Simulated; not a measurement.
Total energies of C₂H₆GaNSi, SMILES `C#[C][Ga]([NH2])[SiH3]`.

```
atom   x (Å)   y (Å)   z (Å)
  C1  -1.965   2.165   1.062
  C2  -1.203   1.266   0.795
 Ga3   0.007  -0.134   0.282
  N4   0.433  -1.278   1.618
 Si5   0.912  -0.390  -1.917
  H6  -2.638   2.957   1.304
  H7   1.051  -2.064   1.514
  H8   0.072  -1.198   2.554
  H9   1.731   0.797  -2.286
 H10  -0.180  -0.524  -2.920
 H11   1.778  -1.597  -2.008
```

Total charge 0; spin multiplicity 1. Correlated methods include outer-core shells of Ga, which these sets cover unevenly. Scalar relativity is left out up to krypton. Geometry: relaxed with PBE0-D4/def2-TZVP. It is one conformer, not always the lowest. Basis def2-TZVPP.

RPA on PBE orbitals: Hartree–Fock energy of these orbitals -2345.81962 Eh, correlation -1.42043 Eh (frozen core).

```
functional                                       kind  energy without D4 (Eh)  D4 term (kJ/mol)
      BLYP                                        GGA             -2348.96081             -50.1
    B97M-V                         meta-GGA with VV10             -2348.49292                 –
     B3LYP                        global hybrid, 20 %             -2349.02367             -38.4
   r2SCANh                      meta-GGA hybrid, 10 %             -2348.80660              -6.4
     BHLYP                        global hybrid, 50 %             -2348.83684             -33.1
   LC-ωPBE                long-range corrected hybrid             -2348.50495                 –
   ωB97X-V       range-separated hybrid GGA with VV10             -2348.67941                 –
   ωB97M-V  range-separated hybrid meta-GGA with VV10             -2348.75926                 –
    B2PLYP                              double hybrid             -2348.34882                 –
  PBE-QIDH                              double hybrid             -2347.96190                 –
```

Question: Give the same for LDA (SPW92), PBE, revPBE, r2SCAN, PBE0, r2SCAN0, HSE06 (plane-wave form), CAM-B3LYP. (Best estimate.)

Answer: Computed: 
```tsv
functional	kind	energy without D4 (Eh)	D4 term (kJ/mol)
LDA (SPW92)	LDA	-2343.55416	–
PBE	GGA	-2348.32516	-23.7
revPBE	GGA	-2348.70377	-61.7
r2SCAN	meta-GGA	-2348.82676	-5.9
PBE0	global hybrid, 25 % exact exchange	-2348.40272	-20.4
r2SCAN0	meta-GGA hybrid, 25 %	-2348.77808	-7.2
HSE06 (plane-wave form)	screened hybrid	-2348.38790	-19.3
CAM-B3LYP	range-separated hybrid	-2348.99874	-21.2
```

B3LYP takes the VWN-RPA correlation (the form of Gaussian; ORCA's B3LYP/G). HSE06 is the plane-wave form, built on full-range PBE exchange. The double hybrids freeze the cores in their second-order part.

LC-ωPBE has ω = 0.4 bohr⁻¹.

Wall-clock times of runs on this molecule (11 atoms): LC-wPBE/def2-TZVPP single point, 4.4 s on 2 threads; PBE0-D4/def2-TZVPP single point, 6 s on 2 threads; B97M-V/def2-TZVPP single point, 13 s on 2 threads; wB97M-V/def2-TZVPP single point, 19 s on 2 threads; PBE0-D4/def2-TZVP relaxation, 24 s on one NVIDIA H100 GPU, with 2 threads; PBE0-D4/def2-TZVP vibrational analysis, 51 s on one NVIDIA H100 GPU, with 2 threads. The processor was AMD EPYC 7R13. The hosts and some GPUs were shared with other jobs. The program was a development build.
